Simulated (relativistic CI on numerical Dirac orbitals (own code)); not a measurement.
Es24+: computed level list

Computed by Dirac-Coulomb-Breit CI, separate exchange-only KLI orbitals for each configuration, a model potential for QED, unscaled Slater integrals (own radial code, finite nucleus).

Configurations in the expansion (outside the closed core [Kr] 4d10 4f14): 5s²5p⁶5d⁷, 5s²5p⁶5d⁶5f, 5s²5p⁵5d⁸, 5s²5p⁴5d⁹, 5s²5p⁶5d⁶6s, 5s²5p⁶5d⁶5g, 5s5p⁶5d⁸, 5s²5p⁶5d⁶6p, 5s²5p⁶5d⁵6s², 5s²5p⁶5d⁵5f6s, 5p⁶5d⁹, 5s²5p⁶5d⁶6d, 5s²5p⁶5d⁵6p², 5s²5p⁶5d⁶7s, 5s5p⁵5d⁹, 5s5p⁶5d⁶6s². Levels of other configurations are missing.

| No. | Configuration | Term | J | E (cm⁻¹) | % | Next component (%) | Landé g |
| --- | --- | --- | --- | --- | --- | --- | --- |
| 41 | 5s²5p⁶5d⁶6s | ²F | 7/2 | 1202241 | 27 | 23 ⁴D | 1.156 |
| 42 | 5s²5p⁶5d⁶5f | ⁴H° | 13/2 | 1202857 | 28 | 26 ²I° | 1.112 |
| 43 | 5s²5p⁶5d⁶5f | ⁴I° | 15/2 | 1204798 | 40 | 35 ⁶H° | 1.207 |
| 44 | 5s²5p⁶5d⁶5f | ⁴F° | 7/2 | 1205275 | 23 | 20 ⁴D° | 1.273 |
| 45 | 5s²5p⁶5d⁶6s | ⁴P | 5/2 | 1205320 | 41 | 19 ²D | 1.442 |
| 46 | 5s²5p⁶5d⁶6s | ²P | 3/2 | 1215227 | 28 | 27 ²D | 1.143 |
| 47 | 5s²5p⁶5d⁶5f | ⁴G° | 11/2 | 1221207 | 38 | 18 ⁶F° | 1.223 |
| 48 | 5s²5p⁶5d⁶5f | ²G° | 9/2 | 1223329 | 22 | 22 ⁴F° | 1.183 |
| 49 | 5s²5p⁶5d⁶5f | ²F° | 5/2 | 1225010 | 28 | 19 ⁴G° | 0.991 |
| 50 | 5s²5p⁶5d⁶5f | ⁴F° | 9/2 | 1225998 | 29 | 21 ⁴G° | 1.199 |
| 51 | 5s²5p⁵5d⁸ | ²S° | 1/2 | 1235002 | 20 | 19 5s²5p⁶5d⁶5f ⁴D° | 1.367 |
| 52 | 5s²5p⁵5d⁸ | ⁴G° | 9/2 | 1236296 | 47 | 27 ²G° | 1.154 |
| 53 | 5s²5p⁵5d⁸ | ⁴F° | 7/2 | 1236320 | 31 | 20 ⁴D° | 1.210 |
| 54 | 5s²5p⁶5d⁶5f | ⁴D° | 3/2 | 1236370 | 30 | 16 ²D° | 1.186 |
| 55 | 5s²5p⁵5d⁸ | ⁴D° | 5/2 | 1238722 | 26 | 14 5s²5p⁶5d⁶5f ⁴D° | 1.166 |
| 56 | 5s²5p⁶5d⁶5f | ²I° | 11/2 | 1239450 | 15 | 14 ⁴H° | 1.110 |
| 57 | 5s²5p⁶5d⁶6s | ⁴P | 1/2 | 1245790 | 40 | 29 ²S | 2.198 |
| 58 | 5s²5p⁵5d⁸ | ²D° | 3/2 | 1246979 | 31 | 24 ⁴D° | 1.009 |
| 59 | 5s²5p⁶5d⁶5f | ⁴P° | 1/2 | 1250132 | 19 | 16 5s²5p⁵5d⁸ ²P° | 1.346 |
| 60 | 5s²5p⁶5d⁶5f | ²F° | 5/2 | 1254445 | 17 | 15 ⁴G° | 1.074 |
| 61 | 5s²5p⁶5d⁶5f | ⁴S° | 3/2 | 1255189 | 15 | 14 ⁶P° | 1.498 |
| 62 | 5s²5p⁵5d⁸ | ⁴P° | 5/2 | 1260980 | 41 | 12 ⁴D° | 1.323 |
| 63 | 5s²5p⁵5d⁸ | ²G° | 7/2 | 1261564 | 17 | 16 5s²5p⁶5d⁶5f ²G° | 1.060 |
| 64 | 5s²5p⁶5d⁶5f | ²D° | 3/2 | 1264937 | 20 | 13 ⁴F° | 1.307 |
| 65 | 5s²5p⁵5d⁸ | ²G° | 7/2 | 1268451 | 24 | 16 ²F° | 1.070 |
| 66 | 5s²5p⁶5d⁶5f | ²F° | 7/2 | 1269851 | 19 | 18 ⁴G° | 1.119 |
| 67 | 5s²5p⁵5d⁸ | ⁴D° | 5/2 | 1270841 | 23 | 17 ²F° | 1.128 |
| 68 | 5s²5p⁶5d⁶5f | ²F° | 5/2 | 1272208 | 17 | 16 ⁴G° | 1.017 |
| 69 | 5s²5p⁶5d⁶5f | ⁴G° | 7/2 | 1272388 | 16 | 14 ⁴F° | 1.085 |
| 70 | 5s²5p⁶5d⁶5f | ⁶G° | 9/2 | 1272844 | 27 | 19 ⁴I° | 1.067 |
| 71 | 5s²5p⁶5d⁶5f | ⁶D° | 1/2 | 1276815 | 46 | 22 ⁴P° | 2.281 |
| 72 | 5s²5p⁶5d⁶5f | ⁴F° | 7/2 | 1279352 | 17 | 16 ⁴D° | 1.210 |
| 73 | 5s²5p⁵5d⁸ | ²G° | 9/2 | 1280180 | 28 | 23 5s²5p⁶5d⁶5f ²G° | 1.122 |
| 74 | 5s²5p⁶5d⁶5f | ⁴I° | 11/2 | 1281607 | 29 | 18 ⁴H° | 1.082 |
| 75 | 5s²5p⁶5d⁶5f | ⁶D° | 3/2 | 1282562 | 20 | 17 ⁶G° | 1.179 |
| 76 | 5s²5p⁶5d⁶5f | ⁶G° | 5/2 | 1284290 | 15 | 15 ⁶F° | 1.133 |
| 77 | 5s²5p⁵5d⁸ | ²H° | 11/2 | 1285197 | 57 | 13 5s²5p⁶5d⁶5f ²H° | 1.106 |
| 78 | 5s²5p⁶5d⁶5f | ²G° | 9/2 | 1286242 | 17 | 15 ⁴H° | 1.152 |
| 79 | 5s²5p⁶5d⁶5f | ⁴D° | 3/2 | 1290495 | 20 | 18 ⁴F° | 0.863 |
| 80 | 5s²5p⁶5d⁶5f | ⁴I° | 13/2 | 1291059 | 25 | 23 ⁴K° | 1.100 |
| 81 | 5s²5p⁶5d⁶5f | ⁴G° | 11/2 | 1293746 | 44 | 15 ²H° | 1.164 |
| 82 | 5s²5p⁶5d⁶5f | ²D° | 5/2 | 1294386 | 23 | 21 ⁶D° | 1.306 |
| 83 | 5s²5p⁶5d⁶5f | ⁴D° | 7/2 | 1298153 | 20 | 13 ⁴G° | 1.167 |
| 84 | 5s²5p⁶5d⁶5f | ⁴H° | 13/2 | 1298625 | 31 | 18 ⁴I° | 1.193 |
| 85 | 5s²5p⁶5d⁶5f | ⁴H° | 7/2 | 1299029 | 27 | 15 ²G° | 0.992 |
| 86 | 5s²5p⁶5d⁶6s | ⁶D | 7/2 | 1300121 | 64 | 12 ⁴F | 1.447 |
| 87 | 5s²5p⁶5d⁶5f | ²I° | 11/2 | 1302656 | 38 | 15 ⁴I° | 1.066 |
| 88 | 5s²5p⁶5d⁶5f | ⁴K° | 15/2 | 1302783 | 37 | 22 ⁴L° | 1.063 |
| 89 | 5s²5p⁶5d⁶5f | ⁴G° | 5/2 | 1306104 | 38 | 18 ²F° | 0.859 |
| 90 | 5s²5p⁶5d⁶5f | ⁴F° | 9/2 | 1306581 | 28 | 16 ⁴G° | 1.216 |
| 91 | 5s²5p⁶5d⁶5f | ⁶H° | 13/2 | 1306591 | 23 | 17 ⁴H° | 1.094 |
| 92 | 5s²5p⁶5d⁶5f | ⁴D° | 1/2 | 1306834 | 42 | 30 ²P° | 0.655 |
| 93 | 5s²5p⁶5d⁶5f | ⁴L° | 17/2 | 1307254 | 34 | 28 ²M° | 1.044 |
| 94 | 5s²5p⁶5d⁶6s | ⁶D | 9/2 | 1307565 | 41 | 20 ²G | 1.269 |
| 95 | 5s²5p⁶5d⁶5f | ⁴H° | 11/2 | 1309594 | 22 | 21 ⁶F° | 1.177 |
| 96 | 5s²5p⁶5d⁶5f | ⁴G° | 5/2 | 1309722 | 21 | 14 ²F° | 0.955 |
| 97 | 5s²5p⁶5d⁶5f | ²D° | 3/2 | 1311803 | 26 | 18 ⁴F° | 0.974 |
| 98 | 5s²5p⁶5d⁶5f | ⁴H° | 7/2 | 1312182 | 29 | 22 ²G° | 0.948 |
| 99 | 5s²5p⁶5d⁶5f | ⁴F° | 5/2 | 1314192 | 25 | 16 ⁴D° | 1.114 |
| 100 | 5s²5p⁶5d⁶5f | ⁴I° | 9/2 | 1314895 | 29 | 18 ²H° | 1.020 |
| 101 | 5s²5p⁶5d⁶5f | ⁴H° | 13/2 | 1315037 | 33 | 26 ²I° | 1.142 |
| 102 | 5s²5p⁶5d⁶5f | ²H° | 9/2 | 1316386 | 27 | 19 ⁴H° | 0.981 |
| 103 | 5s²5p⁶5d⁶6s | ⁶D | 3/2 | 1316713 | 39 | 25 ⁴P | 1.538 |
| 104 | 5s²5p⁶5d⁶6s | ⁴D | 5/2 | 1318812 | 43 | 18 ⁴F | 1.234 |
| 105 | 5s²5p⁶5d⁶5f | ⁴P° | 3/2 | 1318926 | 25 | 13 ²P° | 1.329 |
| 106 | 5s²5p⁶5d⁶5f | ⁴G° | 7/2 | 1320151 | 26 | 18 ²G° | 1.132 |
| 107 | 5s²5p⁶5d⁶5f | ²I° | 11/2 | 1320956 | 34 | 25 ⁴H° | 1.056 |
| 108 | 5s²5p⁶5d⁶5f | ⁴F° | 5/2 | 1321964 | 26 | 19 ²D° | 1.099 |
| 109 | 5s²5p⁶5d⁶6s | ⁴D | 7/2 | 1322277 | 47 | 23 ⁴H | 1.108 |
| 110 | 5s²5p⁶5d⁶5f | ⁶H° | 15/2 | 1323153 | 35 | 21 ²K° | 1.138 |

Energies count from the lowest computed level; ° marks odd parity.

The mean weight of the leading LS term, summed over parents, in these 70 levels is 29 %, and that of the leading jj configuration (from the same eigenvectors) 69 %, so jj coupling describes them better and the LS labels are nominal.

At this charge energies of transitions that change n are usually good to better than 1 %, and those within a shell (Δn = 0) to a few per cent. Terms inside the open d or f shell come out 10 to 20 % too wide with unscaled integrals.

LS names give the leading component of a level, which can be under half, so a name can repeat, a term be missing and a line seem to break the LS rules.

The run behind this took 1.7 s on one thread (processor not recorded).
